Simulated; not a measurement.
How the barrier moves along a series

Ring closure by c–h transfer: in every member these bonds form or tighten: B–C, H–H; these break or loosen: B–H, C–H. Only the spectator groups change.

Gas-phase electronic energies, without zero-point energy, by CCSD(T) at an estimated basis limit (MP2 extrapolated from triple and quadruple zeta, plus CCSD(T) − MP2 in triple zeta); the program, def2-TZVPP and QZVPP, frozen cores, on PBE0-D4/def2-TZVP structures. Extrapolation: Hartree–Fock as exp(−7.88 √X), correlation as X^−2.97. All energies, in kJ/mol, count from the reactant; the end structure is reached by relaxing down from the saddle. Brackets give SMILES, or, where every atom is bracketed, only which atoms are joined. Steps whose reference was doubtful or whose search ended elsewhere are left out.

| reactants | products | saddle | end structure | saddle by PBE-D4/TZ |
| --- | --- | --- | --- | --- |
| CH₄BFO ([CH3][O][BH][F]) | CH₂BFO ([F][B]1[CH2][O]1) + H₂ | 323.2 | 208.8 | 271.2 |
| CH₅BO ([BH2][O][CH3]) | CH₃BO ([BH]1[CH2][O]1) + H₂ | ? | 177.0 | 211.5 |
| CH₄BClO ([CH3][O][BH][Cl]) | CH₂BClO ([Cl][B]1[CH2][O]1) + H₂ | 297.2 | 195.1 | 249.0 |
| C₂H₇BO ([CH3][BH][O][CH3]) | C₂H₅BO ([CH3][B]1[CH2][O]1) + H₂ | 273.5 | 172.0 | 227.2 |
| C₂H₇BFN ([CH3][N]([CH3])[BH][F]) | C₂H₅BFN ([CH3][N]1[CH2][B]1[F]) + H₂ | 344.3 | 250.2 | 296.4 |

(1) Fit a straight line of the saddle against the PBE-D4 saddle to the 4 complete rows, and use it to predict the missing value.

(2) With the table complete, does the saddle's height follow the energy of the end structure?

(3) How do the PBE-D4 saddles lie against the coupled-cluster estimate?

No T1 diagnostic of these runs exceeds 0.016.

For scale, one of the runs: CCSD(T)/def2-TZVPP, 253 basis functions, launched by `dft run in.yaml --threads 4 --pin off --events-out ev --progress --plain --max-ram 9574MiB`. The run took 2.9 min on 4 CPU threads of an Arm Neoverse V1 (shared host), with 6 GiB of host memory at its peak.

Results:

(1) Means: x̄ = 261.0, ȳ = 309.6. Σ(x − x̄)(y − ȳ) = 2736 and Σ(x − x̄)² = 2644, so the slope is 1.035 (correlation 1.00). For x = 211.5: y = 309.6 + 1.035 × (211.5 − (261.0)) = 258.4 kJ/mol. The calculation gives 260.4 kJ/mol, so the line misses by 2.0 kJ/mol (this x lies outside the fitted range).



(2) Yes: it rises by about 1.0 kJ/mol for each kJ/mol by which the end lies higher (correlation 0.94 over 5 members).

(3) All lower, by 46.3 to 52.0 kJ/mol.
